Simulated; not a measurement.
Neutral darmstadtium, configuration [Rn] 5f13 6d10 7s1 (a chosen configuration; the ground configuration is not known). All-electron calculation, Dirac Kohn-Sham, PBE, spin-unpolarised, spherical densities, finite nucleus; open shells fill j = l - 1/2 first; Fermi nuclear charge, rms radius 6.05 fm (estimated from 0.836 A^(1/3) + 0.57 fm). Program: a radial shooting solver on a logarithmic mesh with Libxc functionals.

Spin-orbit splittings of the eigenvalues, e(l+1/2) - e(l-1/2), with zeta = 2 splitting/(2l+1) and mean radii in bohr:

shell  occ.  splitting (eV)  zeta (eV)  <r> j=l-1/2  <r> j=l+1/2
2p        6            9784       6523      0.03253      0.04556
3p        6            2355       1570       0.1021       0.1253
3d       10           411.8      164.7       0.1069       0.1133
4p        6           665.8      443.8       0.2324       0.2750
4d       10           109.7      43.87       0.2666       0.2781
4f       14           32.01      9.147       0.2576       0.2630
5p        6           187.8      125.2       0.4787       0.5630
5d       10           27.01      10.80       0.5978       0.6235
5f       13           5.497      1.571       0.7355       0.7532
6p        6           37.78      25.18        1.041        1.280
6d       10           2.645      1.058        1.775        1.953

Run time: the calculation behind this needed 0.26 s of wall time on one thread (processor not recorded).
